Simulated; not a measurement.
The numbers below are computed, except where a source is named.
Polarisability of neutral actinium, [Rn] 6d1 7s2, at imaginary frequency. Code: a radial shooting solver on a logarithmic mesh with Libxc functionals. Model: scalar-relativistic Kohn-Sham, PBE, spin-unpolarised, spherical densities, finite nucleus; Fermi nuclear charge, rms radius 5.6697 fm. Response by self-consistent Sternheimer equations with the Hartree and adiabatic LDA kernel, the relativistic mass of each level held fixed and spin-orbit coupling left out.

w (hartree),alpha1(iw) (bohr^3)
0.00266,193.5
0.0143,189.1
0.0360,171.4
0.0697,139.5
0.118,100.1
0.186,64.78
0.280,40.10
0.413,24.81
0.605,15.46
0.892,9.467
1.35,5.488
2.12,2.923
3.59,1.372
6.94,0.5006
17.5,0.1127

Static values: alpha1 = 193.7 bohr^3 (28.70 angstrom^3; uncoupled 398.7). C6 = 3568, triple-dipole C9 = 475600 atomic units. One-pole (London) frequency 4 C6 / (3 alpha1^2) = 0.127 hartree, against 0.083 for minus the highest occupied eigenvalue. Recommended static value: 203 bohr^3 (Schwerdtfeger and Nagle, 2023 table).

Beside tabulated values, note that spin-unpolarised runs miss the spin-polarisation part of the exchange energy of open shells.

The calculation behind this took 1.2 s on one thread (processor not recorded).
